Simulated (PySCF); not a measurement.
A mixed set of molecules.

All values: CAM-B3LYP/def2-SVPD (PySCF) at PBE0-D3(BJ)/def2-SVP geometries, gas phase, one conformer each. Core orbitals are frozen in the response; Δα² is half the sum of the squared differences of the principal polarisabilities. The calculation is non-relativistic, for selenium too.

(1) Rank by HOMO energy, highest first.
A. `C1CN[SiH2][C@H]1N(C)C`
B. `FC(F)C[SeH]`
C. `F/C=C\CF`
D. `C/C(F)=C\F`
E. `C=CC(F)F`

(2) Rank by mean static polarisability, lowest first.
A. `CN(C)[C@H]1CCN[SiH2]1`
B. `F[C@@H]1C[C@H]1F`
C. `C=CC(F)F`
D. `C(F)(C[SeH])F`
E. `C=N[SiH2]C#N`

(3) Rank by polarisability anisotropy Δα, highest first.
A. `C/C(F)=C\F`
B. `[CH2:1]=[N:2][SiH2:3][C:4]#[N:5]` with C1–N2–Si3–C4 118°
C. `[CH3:1][N:2]([CH3:3])[C@H:4]1[CH2:5][CH2:6][NH:7][SiH2:8]1` with C1–N2–C4–C5 61°, N2–C4–C5–C6 164°, C4–C5–C6–N7 -42°, C5–C6–N7–Si8 24°, C6–N7–Si8–C4 -1°
D. `[CH2:1]=[CH:2][CH:3]([F:4])[F:5]` with C1–C2–C3–F4 7°
E. `[CH3][AlH][F]`
F. `F[C@@H]1C[C@@H]1F`

## Answers

(1) A (-7.50 eV), B (-8.36 eV), D (-8.60 eV), C (-9.29 eV), E (-9.79 eV).

(2) B (5.37 Å³), C (5.90 Å³), D (8.19 Å³), E (8.96 Å³), A (15.07 Å³).

(3) B (3.69 Å³), C (3.26 Å³), A (2.70 Å³), D (2.43 Å³), E (1.43 Å³), F (0.33 Å³).

All values together:

```json
{"SMILES": "F[C@@H]1C[C@@H]1F", "formula": "C3H4F2", "μ (D)": "2.97", "HOMO (eV)": "-9.84", "LUMO (eV)": "1.22", "α (Å³)": "5.36", "Δα (Å³)": "0.33", "electrons": "40", "α per electron (Å³)": "0.134", "ΔSCF removal energy (eV)": "10.97"}
{"SMILES": "C/C(F)=C\\F", "formula": "C3H4F2", "μ (D)": "0.69", "HOMO (eV)": "-8.60", "LUMO (eV)": "1.33", "α (Å³)": "5.90", "Δα (Å³)": "2.70", "electrons": "40", "α per electron (Å³)": "0.148", "ΔSCF removal energy (eV)": "9.74"}
{"SMILES": "FC(F)C[SeH]", "formula": "C2H4F2Se", "μ (D)": "1.21", "HOMO (eV)": "-8.36", "LUMO (eV)": "0.49", "α (Å³)": "8.19", "Δα (Å³)": "2.13", "electrons": "68", "α per electron (Å³)": "0.120", "ΔSCF removal energy (eV)": "9.50"}
{"SMILES": "F[C@@H]1C[C@H]1F", "formula": "C3H4F2", "μ (D)": "1.23", "HOMO (eV)": "-9.89", "LUMO (eV)": "1.58", "α (Å³)": "5.37", "Δα (Å³)": "0.42", "electrons": "40", "α per electron (Å³)": "0.134", "ΔSCF removal energy (eV)": "11.02"}
{"SMILES": "[CH3][AlH][F]", "formula": "CH4AlF", "μ (D)": "2.01", "HOMO (eV)": "-9.79", "LUMO (eV)": "-0.03", "α (Å³)": "5.75", "Δα (Å³)": "1.43", "electrons": "32", "α per electron (Å³)": "0.180", "ΔSCF removal energy (eV)": "10.90"}
{"SMILES": "F/C=C\\CF", "formula": "C3H4F2", "μ (D)": "1.93", "HOMO (eV)": "-9.29", "LUMO (eV)": "0.87", "α (Å³)": "5.91", "Δα (Å³)": "2.60", "electrons": "40", "α per electron (Å³)": "0.148", "ΔSCF removal energy (eV)": "10.41"}
{"SMILES": "C=CC(F)F", "formula": "C3H4F2", "μ (D)": "2.23", "HOMO (eV)": "-9.79", "LUMO (eV)": "0.53", "α (Å³)": "5.90", "Δα (Å³)": "2.43", "electrons": "40", "α per electron (Å³)": "0.147", "ΔSCF removal energy (eV)": "10.92"}
{"SMILES": "C=N[SiH2]C#N", "formula": "C2H4N2Si", "μ (D)": "4.70", "HOMO (eV)": "-9.26", "LUMO (eV)": "-0.49", "α (Å³)": "8.96", "Δα (Å³)": "3.69", "electrons": "44", "α per electron (Å³)": "0.204", "ΔSCF removal energy (eV)": "10.13"}
{"SMILES": "CN(C)[C@H]1CCN[SiH2]1", "formula": "C5H14N2Si", "μ (D)": "1.08", "HOMO (eV)": "-7.50", "LUMO (eV)": "1.24", "α (Å³)": "15.07", "Δα (Å³)": "3.26", "electrons": "72", "α per electron (Å³)": "0.209", "ΔSCF removal energy (eV)": "8.10"}
```

Conformers: `[F:1][CH:2]([F:3])[CH2:4][SeH:5]` with F1–C2–C4–Se5 177°, C2–C4–Se5–H 62°; `[F:1]/[CH:2]=[CH:3]\[CH2:4][F:5]` with C2–C3–C4–F5 129°; `[CH2:1]=[CH:2][CH:3]([F:4])[F:5]` with C1–C2–C3–F4 7°; `[CH2:1]=[N:2][SiH2:3][C:4]#[N:5]` with C1–N2–Si3–C4 118°; `[CH3:1][N:2]([CH3:3])[C@H:4]1[CH2:5][CH2:6][NH:7][SiH2:8]1` with C1–N2–C4–C5 61°, N2–C4–C5–C6 164°, C4–C5–C6–N7 -42°, C5–C6–N7–Si8 24°, C6–N7–Si8–C4 -1°.

Task: By how much does the ΔSCF value exceed −ε(HOMO) over the species that have both?

Result: By 0.60 to 1.14 eV, 1.04 eV on average, over 9 species.

Cost: 9 timed runs behind this (TDDFT CAM-B3LYP/def2-SVPD; inputs of 7 to 22 atoms) took 16 s to 9 min of wall time each (median 25 s), on one thread of Arm Neoverse N1 or Arm Neoverse V1 (where recorded). Some hosts were shared with other jobs.
